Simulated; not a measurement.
Reactions of CH7FOSi2, SMILES `FC([SiH3])O[SiH3]`.

Calculated with an electronic-structure code (gas phase, PBE0-D4/def2-TZVP geometries, no zero-point term in ΔE). CCSD(T)/CBS is the MP2 limit (def2-TZVPP, def2-QZVPP) plus CCSD(T) − MP2 in def2-TZVPP, frozen cores. This one scheme is used for every species. DFT in def2-TZVPP. For Ge outer-core shells are correlated without core-valence functions, which leaves a few kJ/mol of doubt a bond. Scalar relativity is left out up to krypton. Each species was taken in one conformer, which may not be the lowest.

```json
{"reaction": "`FC([SiH3])O[SiH3]` → `FC[SiH2]O[SiH3]`", "CCSD(T)/CBS(def2) (kcal/mol)": "-40.5"}
{"reaction": "`FC([SiH3])O[SiH3]` + `OCF` → `FCOC(F)[SiH3]` + `O[SiH3]`", "CCSD(T)/CBS(def2) (kcal/mol)": "-2.4"}
{"reaction": "`FC([SiH3])O[SiH3]` + `CC#CS` → `CC#CS[SiH3]` + `OC(F)[SiH3]`", "CCSD(T)/CBS(def2) (kcal/mol)": "?"}
{"reaction": "`FC([SiH3])O[SiH3]` + `BN` → `BN[SiH3]` + `FCO[SiH3]`", "CCSD(T)/CBS(def2) (kcal/mol)": "?"}
{"reaction": "`FC([SiH3])O[SiH3]` + `C[NH][GeH3]` → `C[N]([SiH3])[GeH3]` + `FCO[SiH3]`", "CCSD(T)/CBS(def2) (kcal/mol)": "?"}
{"reaction": "`FC([SiH3])O[SiH3]` → `C[SiH2][SiH](O)F`", "CCSD(T)/CBS(def2) (kcal/mol)": "-77.0"}
{"reaction": "`FC([SiH3])O[SiH3]` + `C=N` → `C=NC(F)O[SiH3]` + SiH₄", "CCSD(T)/CBS(def2) (kcal/mol)": "-4.0"}
{"reaction": "`FC([SiH3])O[SiH3]` + `F[SiH]1[CH2][AlH]1` → `F[Si]1([SiH3])[CH2][AlH]1` + `FCO[SiH3]`", "CCSD(T)/CBS(def2) (kcal/mol)": "-9.0"}
{"reaction": "`FC([SiH3])O[SiH3]` + `C#CO` → `C#CO[SiH3]` + `OC(F)[SiH3]`", "CCSD(T)/CBS(def2) (kcal/mol)": "-2.0"}
{"reaction": "`FC([SiH3])O[SiH3]` + `COB(O)F` → `COB(F)O[SiH3]` + `OC(F)[SiH3]`", "CCSD(T)/CBS(def2) (kcal/mol)": "-1.8"}
```

(1) Fill in the missing values. (Best estimate.)

Largest T1 diagnostic: 0.014, for `F[Si]1([SiH3])[CH2][AlH]1`.

Answers

(1) Computed: `FC([SiH3])O[SiH3]` + `CC#CS` → `CC#CS[SiH3]` + `OC(F)[SiH3]`: +5.3 kcal/mol; `FC([SiH3])O[SiH3]` + `BN` → `BN[SiH3]` + `FCO[SiH3]`: -16.4 kcal/mol; `FC([SiH3])O[SiH3]` + `C[NH][GeH3]` → `C[N]([SiH3])[GeH3]` + `FCO[SiH3]`: -20.7 kcal/mol.

Wall times of runs on species here (5 to 13 atoms): PBE0-D4/def2-TZVPP single point (23 runs), 0.45 to 20 s each; CCSD(T)/def2-QZVPP single point (4 runs), 12 to 33 s each; MP2/def2-QZVPP single point (19 runs), 4.3 to 84 s each; PBE0-D4/def2-TZVP relaxation (23 runs), 2 s to 3 min each; PBE0-D4/def2-TZVP vibrational analysis (17 runs), 9 s to 9.5 min each; CCSD(T)/def2-TZVPP single point (23 runs), 1 s to 8.3 min each. They ran on 2 to 4 threads of various AMD EPYC and Arm Neoverse processors (where recorded). Some hosts were shared, so the times are rough. The program was a development build.
